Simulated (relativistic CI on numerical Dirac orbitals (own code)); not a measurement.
## Energy levels of Bh83+

Computed by Dirac-Coulomb-Breit CI, orbitals from a KLI potential per configuration, model QED, unscaled Slater integrals (own radial code, finite nucleus).

Configurations in the expansion (outside the closed core [Ne]): 3s2 3p6 3d6, 3s2 3p5 3d7, 3s2 3p4 3d8, 3s 3p6 3d7, 3p6 3d8, 3s 3p5 3d8, 3s2 3p6 3d5 4s, 3s2 3p6 3d5 4p, 3s2 3p4 3d7 4s, 3s2 3p6 3d5 4d, 3s2 3p5 3d6 4s, 3s2 3p6 3d5 4f, 3s2 3p4 3d7 4p, 3s2 3p6 3d4 4s2, 3s2 3p5 3d6 4p, 3s2 3p4 3d7 4d, 3s2 3p6 3d4 4s 4p, 3s 3p5 3d7 4s, 3s2 3p6 3d5 5s, 3s2 3p5 3d5 4s2, 3s 3p6 3d6 4s, 3s2 3p6 3d5 5p, 3s2 3p6 3d5 5f, 3p6 3d7 4s, 3s 3p6 3d6 4p, 3p6 3d7 4p, 3s 3p6 3d5 4s2, 3s2 3p6 3d5 6s, 3p6 3d6 4s2. Levels of other configurations are missing.

The lowest level is 3s2 3p6 3d6 3F_4, with 43 % of that term; Hund's rules for 3s2 3p6 3d6 give 5D with J = 4, of which the calculation keeps J, while another term leads.

| No. | Configuration | Term | J | E (10³ cm⁻¹) | % | Next component (%) | Landé g |
| --- | --- | --- | --- | --- | --- | --- | --- |
| 1 | 3s2 3p6 3d6 | 3F | 4 | 0.0 | 43 | 22 5D | 1.186 |
| 2 | 3s2 3p6 3d6 | 3P | 2 | 119.7 | 34 | 23 3D | 1.196 |
| 3 | 3s2 3p6 3d6 | 3P | 0 | 401.1 | 60 | 32 1S |  |
| 4 | 3s2 3p6 3d6 | 5D | 4 | 3127.2 | 47 | 23 3H | 1.169 |
| 5 | 3s2 3p6 3d6 | 5D | 3 | 3136.2 | 51 | 32 3F | 1.273 |
| 6 | 3s2 3p6 3d6 | 3H | 6 | 3200.0 | 62 | 38 1I | 1.076 |
| 7 | 3s2 3p6 3d6 | 5D | 1 | 3209.2 | 38 | 32 3P | 1.171 |
| 8 | 3s2 3p6 3d6 | 3G | 5 | 3213.8 | 63 | 37 3H | 1.112 |
| 9 | 3s2 3p6 3d6 | 3F | 2 | 3331.0 | 46 | 29 3P | 0.999 |
| 10 | 3s2 3p6 3d6 | 3D | 3 | 3347.2 | 35 | 24 1F | 1.057 |
| 11 | 3s2 3p6 3d6 | 3P | 0 | 3457.0 | 50 | 44 1S |  |
| 12 | 3s2 3p6 3d6 | 1G | 4 | 3535.6 | 51 | 25 3F | 1.036 |
| 13 | 3s2 3p6 3d6 | 3F | 3 | 3564.8 | 60 | 35 1F | 1.040 |
| 14 | 3s2 3p6 3d6 | 3P | 1 | 3571.8 | 77 | 19 3D | 1.287 |
| 15 | 3s2 3p6 3d6 | 1D | 2 | 3576.4 | 33 | 26 3P | 1.100 |
| 16 | 3s2 3p6 3d6 | 5D | 2 | 6330.4 | 66 | 19 3P | 1.388 |
| 17 | 3s2 3p6 3d6 | 5D | 0 | 6363.1 | 68 | 29 1S |  |
| 18 | 3s2 3p6 3d6 | 3H | 4 | 6377.9 | 42 | 32 3F | 1.093 |
| 19 | 3s2 3p6 3d6 | 5D | 3 | 6424.0 | 40 | 18 3G | 1.188 |
| 20 | 3s2 3p6 3d6 | 3H | 5 | 6424.1 | 63 | 37 3G | 1.067 |
| 21 | 3s2 3p6 3d6 | 1I | 6 | 6445.3 | 62 | 38 3H | 1.036 |
| 22 | 3s2 3p6 3d6 | 3F | 3 | 6537.3 | 42 | 34 3G | 0.978 |
| 23 | 3s2 3p6 3d6 | 3D | 1 | 6555.4 | 51 | 37 3P | 0.961 |
| 24 | 3s2 3p6 3d6 | 1G | 4 | 6559.4 | 47 | 42 3G | 1.016 |
| 25 | 3s2 3p6 3d6 | 3F | 2 | 6596.4 | 35 | 30 3P | 1.033 |
| 26 | 3s2 3p6 3d6 | 3F | 2 | 6764.6 | 62 | 23 3P | 0.894 |
| 27 | 3s2 3p6 3d6 | 3F | 4 | 6826.2 | 63 | 32 1G | 1.141 |
| 28 | 3s2 3p6 3d6 | 1D | 2 | 7046.5 | 68 | 15 3P | 1.031 |
| 29 | 3s2 3p6 3d6 | 1S | 0 | 7302.0 | 75 | 25 3P |  |
| 30 | 3s2 3p5 3d7 | 5G° | 6 | 7430.3 | 54 | 40 3H° | 1.219 |
| 31 | 3s2 3p5 3d7 | 3G° | 5 | 7564.6 | 46 | 34 5F° | 1.199 |
| 32 | 3s2 3p5 3d7 | 3P° | 0 | 7593.2 | 60 | 33 1S° |  |
| 33 | 3s2 3p5 3d7 | 3D° | 3 | 7604.7 | 49 | 18 3F° | 1.210 |
| 34 | 3s2 3p5 3d7 | 3P° | 2 | 7795.5 | 34 | 27 1D° | 1.234 |
| 35 | 3s2 3p5 3d7 | 3F° | 4 | 7802.3 | 56 | 21 5D° | 1.231 |
| 36 | 3s2 3p5 3d7 | 3P° | 2 | 7955.0 | 34 | 23 1D° | 1.196 |
| 37 | 3s2 3p5 3d7 | 3F° | 4 | 8021.3 | 43 | 20 5D° | 1.180 |
| 38 | 3s2 3p5 3d7 | 3D° | 3 | 8051.1 | 50 | 16 1F° | 1.194 |
| 39 | 3s2 3p5 3d7 | 3D° | 3 | 8193.9 | 40 | 19 1F° | 1.215 |
| 40 | 3s2 3p5 3d7 | 1P° | 1 | 8216.2 | 30 | 25 3D° | 1.200 |
| 41 | 3s2 3p5 3d7 | 3P° | 1 | 8389.8 | 33 | 28 1P° | 1.130 |
| 42 | 3s2 3p6 3d6 | 3P | 1 | 9606.5 | 54 | 45 5D | 1.476 |
| 43 | 3s2 3p6 3d6 | 1G | 4 | 9733.9 | 31 | 25 3F | 1.017 |
| 44 | 3s2 3p6 3d6 | 1D | 2 | 9824.6 | 25 | 24 3P | 1.142 |
| 45 | 3s2 3p6 3d6 | 3F | 3 | 9857.0 | 35 | 22 1F | 1.050 |
| 46 | 3s2 3p5 3d7 | 5G° | 5 | 10647.7 | 57 | 16 5F° | 1.210 |
| 47 | 3s2 3p5 3d7 | 5G° | 6 | 10687.7 | 36 | 34 3H° | 1.155 |
| 48 | 3s2 3p5 3d7 | 5F° | 4 | 10768.2 | 30 | 22 3G° | 1.183 |
| 49 | 3s2 3p5 3d7 | 5D° | 3 | 10831.6 | 21 | 18 3F° | 1.143 |
| 50 | 3s2 3p5 3d7 | 3D° | 2 | 10833.9 | 37 | 21 5D° | 1.252 |
| 51 | 3s2 3p5 3d7 | 3I° | 7 | 10858.3 | 100 |  | 1.115 |
| 52 | 3s2 3p5 3d7 | 5D° | 4 | 10873.6 | 46 | 24 3G° | 1.262 |
| 53 | 3s2 3p5 3d7 | 3P° | 1 | 10883.4 | 56 | 20 5D° | 1.502 |
| 54 | 3s2 3p5 3d7 | 5S° | 2 | 10954.1 | 26 | 21 3F° | 1.288 |
| 55 | 3s2 3p5 3d7 | 3F° | 4 | 10968.1 | 32 | 16 3G° | 1.166 |
| 56 | 3s2 3p5 3d7 | 3H° | 5 | 10979.8 | 40 | 37 3G° | 1.120 |
| 57 | 3s2 3p5 3d7 | 3D° | 3 | 11018.5 | 27 | 22 5D° | 1.333 |
| 58 | 3s2 3p5 3d7 | 3D° | 3 | 11031.0 | 39 | 34 3F° | 1.105 |
| 59 | 3s2 3p5 3d7 | 3G° | 5 | 11036.5 | 55 | 28 1H° | 1.099 |
| 60 | 3s2 3p5 3d7 | 1G° | 4 | 11051.1 | 42 | 28 3G° | 1.072 |
| 61 | 3s2 3p5 3d7 | 3H° | 6 | 11051.5 | 61 | 33 1I° | 1.089 |
| 62 | 3s2 3p5 3d7 | 3F° | 2 | 11141.9 | 42 | 19 3D° | 0.952 |
| 63 | 3s2 3p5 3d7 | 3D° | 1 | 11166.7 | 52 | 21 1P° | 0.752 |
| 64 | 3s2 3p5 3d7 | 3D° | 2 | 11275.3 | 45 | 17 3F° | 1.059 |
| 65 | 3s2 3p5 3d7 | 3P° | 0 | 11309.3 | 61 | 37 5D° |  |
| 66 | 3s2 3p5 3d7 | 3G° | 3 | 11313.4 | 27 | 19 3D° | 1.114 |
| 67 | 3s2 3p5 3d7 | 3D° | 2 | 11338.9 | 22 | 21 3P° | 1.296 |
| 68 | 3s2 3p5 3d7 | 3F° | 3 | 11344.4 | 42 | 24 3G° | 1.098 |
| 69 | 3s2 3p5 3d7 | 3G° | 5 | 11374.5 | 42 | 34 1H° | 1.070 |
| 70 | 3s2 3p5 3d7 | 3F° | 4 | 11385.7 | 48 | 23 3G° | 1.112 |

Energies count from the lowest computed level; ° marks odd parity.

The mean weight of the leading LS term, summed over parents, in these 70 levels is 47 %, and that of the leading jj configuration (from the same eigenvectors) 100 %, so jj coupling describes them better and the LS labels are nominal.

At this charge energies of transitions that change n are usually good to better than 1 %, and those within a shell (Δn = 0) to a few per cent.

LS names give the leading component of a level, which can be under half, so a name can repeat, a term be missing and a line seem to break the LS rules.

Run time: the run behind this took 22 s of wall time on one thread (processor not recorded).
